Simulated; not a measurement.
Species: neutral francium. Configuration: [Rn] 7s1 (the NIST ground configuration).

All-electron calculation, scalar-relativistic Kohn-Sham, LDA (Slater exchange, Perdew-Wang correlation), spin-polarised, spherical densities, point nucleus; open shells are filled with parallel spins first (spin-orbit coupling, left out, can overturn this in heavy ions); hard spherical wall at 8 bohr. Program: a radial shooting solver on a logarithmic mesh with Libxc functionals.

Energy parts (hartree):
| part | energy |
|---|---|
| total | -24246.0732 |
| kinetic | 27931.1943 |
| electron-nucleus | -60939.1297 |
| Hartree | 9177.3498 |
| exchange-correlation | -415.4876 |

Orbitals (lengths in bohr, moments of r in powers of bohr; r(max) is where P^2 peaks):
orbital	occ.	eigenvalue (hartree)	r(max)	<r>
1s up	1	-3724.261	0.008949	0.01480
1s down	1	-3724.261	0.008949	0.01480
2s up	1	-681.3268	0.05253	0.06221
2s down	1	-681.3267	0.05253	0.06221
2p up	3	-575.8936	0.04427	0.05720
2p down	3	-575.8935	0.04427	0.05720
3s up	1	-168.0261	0.1483	0.1605
3s down	1	-168.0260	0.1483	0.1605
3p up	3	-138.3295	0.1498	0.1636
3p down	3	-138.3294	0.1498	0.1636
3d up	5	-110.3600	0.1221	0.1484
3d down	5	-110.3599	0.1221	0.1484
4s up	1	-40.59686	0.3316	0.3503
4s down	1	-40.59669	0.3316	0.3503
4p up	3	-30.87945	0.3521	0.3754
4p down	3	-30.87926	0.3521	0.3754
4d up	5	-20.37028	0.3562	0.3916
4d down	5	-20.37007	0.3562	0.3916
4f up	7	-8.95383	0.3138	0.3972
4f down	7	-8.95361	0.3138	0.3972
5s up	1	-8.12485	0.7031	0.7491
5s down	1	-8.12444	0.7031	0.7491
5p up	3	-5.24529	0.7821	0.8474
5p down	3	-5.24475	0.7821	0.8474
5d up	5	-2.09018	0.9077	1.035
5d down	5	-2.08935	0.9076	1.035
6s up	1	-1.02564	1.575	1.760
6s down	1	-1.02402	1.575	1.758
6p up	3	-0.42738	1.936	2.277
6p down	3	-0.42297	1.933	2.259
6d up	0	0.03105	3.643	4.003
6d down	0	0.04893	3.491	3.950
7s up	1	-0.05109	4.253	4.393
7s down	0	-0.02978	4.223	4.384
7p up	0	0.06916	5.090	4.847
7p down	0	0.08976	5.106	4.869

The highest occupied level is 7s up at -1.390 eV. The pressure on the wall is 0.711 GPa.

The run behind this took 0.36 s of wall time on one thread (processor not recorded).
